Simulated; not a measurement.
All-electron atom: Mc I in [Rn] 5f14 6d8 7s2 7p3 7d2 (a chosen configuration; the ground configuration is not known).

Calculated with a radial shooting solver on a logarithmic mesh with Libxc functionals: scalar-relativistic Kohn-Sham, BLYP, spin-polarised, spherical densities, point nucleus; open shells are filled with parallel spins first (spin-orbit coupling, left out, can overturn this in heavy ions).

Energy parts (eV):
part                       energy
total                 -1378467.41
kinetic                1925123.04
electron-nucleus      -3765647.74
Hartree                 481737.99
exchange-correlation    -19680.71

Orbitals (lengths in bohr, moments of r in powers of bohr; <r^-3> diverges for s and p1/2):
orbital  occ.  eigenvalue (eV)  <r^-3>
1s up       1        -209231.3       -
1s down     1        -209231.2       -
2s up       1        -43243.48       -
2s down     1        -43243.35       -
2p up       3        -31425.44  133000
2p down     3        -31425.30  133000
3s up       1        -11670.87       -
3s down     1        -11670.79       -
3p up       3        -8540.060   35440
3p down     3        -8539.984   35440
3d up       5        -6824.618    2962
3d down     5        -6824.509    2962
4s up       1        -3395.094       -
4s down     1        -3394.957       -
4p up       3        -2387.469   10410
4p down     3        -2387.348   10410
4d up       5        -1735.795   823.6
4d down     5        -1735.656   823.6
4f up       7        -1144.631   193.3
4f down     7        -1144.497   193.3
5s up       1        -921.2324       -
5s down     1        -920.9410       -
5p up       3        -584.5441    3040
5p down     3        -584.2829    3040
5d up       5        -344.6097   214.5
5d down     5        -344.3381   214.5
5f up       7        -126.8959   38.18
5f down     7        -126.4850   38.28
6s up       1        -194.6977       -
6s down     1        -193.8730       -
6p up       3        -100.5024   663.9
6p down     3         -99.1650   669.3
6d up       5         -34.7668   32.40
6d down     3         -33.0566   32.78
7s up       1         -29.3280       -
7s down     1         -27.3988       -
7p up       3         -11.0105   86.54
7p down     0          -9.0839   84.40
7d up       2          -1.1509   1.481

The highest occupied level is 7d up at -1.151 eV. The configuration is held as typed, so some empty levels lie below it. Summed over all electrons, <r^2> = 148.7 bohr^2, which gives a Langevin (diamagnetic) susceptibility term of -118 x 10^-6 cm^3/mol.

Time and hardware: the run behind this took 0.42 s of wall time on one thread (processor not recorded).
